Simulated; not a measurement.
Values are calculated unless marked as measured or tabulated.
Q: The fermium ion Fm8+ is in [Rn] 5f6. Code: a radial shooting solver on a logarithmic mesh with Libxc functionals. Model: scalar-relativistic Kohn-Sham, PBEsol, spin-polarised, spherical densities, finite nucleus; Fermi nuclear charge, rms radius of each element as measured or else 0.836 A^(1/3) + 0.57 fm. Open shells are filled with parallel spins first. One electron is removed from 5d, 6p, 6s, 5f in turn, with full relaxation. Which removal costs least, and what does each cost?

A: 6p 139.81 eV; 5f 142.56 eV; 6s 184.18 eV; 5d 278.23 eV. The 6p electron leaves first.

Time and hardware: 5 timed runs behind this needed 0.34 to 0.39 s of wall time each (median 0.35 s), on one thread (processor not recorded).
